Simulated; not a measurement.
Bonds to the group Y in football cage [(HSn)11(YSn)O14(OH)6]2+, six-coordinate site. Isolated molecules, 0 K electronic values unless said otherwise. Each species was relaxed from one start; no search for lower structures was made at this level. In the def2 sets, heavy atoms carry core potentials. Strings in code marks are SMILES.

These are PBE-D3(BJ)/def2-SVP values and carry that method's errors. All candidates: charge +2, multiplicity 1.

| Item | Result |
|---|---|
| LUMO | -8.21 eV |
| HOMO–LUMO gap | 3.37 eV |
| HOMO | -11.58 eV |

**Question.** Identify which member has these values.
A. football cage [(HSn)11(but-3-enylSn)O14(OH)6]2+, six-coordinate site
B. football cage [(HSn)11(ethylSn)O14(OH)6]2+, six-coordinate site
C. football cage [(HSn)11(2,2,2-trifluoroethylSn)O14(OH)6]2+, six-coordinate site
D. football cage [(HSn)11(methylSn)O14(OH)6]2+, six-coordinate site

**Answer.** B, football cage [(HSn)11(ethylSn)O14(OH)6]2+, six-coordinate site. The others give football cage [(HSn)11(2,2,2-trifluoroethylSn)O14(OH)6]2+, six-coordinate site: -8.32 eV, 3.74 eV, -12.06 eV; football cage [(HSn)11(methylSn)O14(OH)6]2+, six-coordinate site: -8.25 eV, 3.68 eV, -11.93 eV; football cage [(HSn)11(but-3-enylSn)O14(OH)6]2+, six-coordinate site: -8.19 eV, 2.04 eV, -10.23 eV
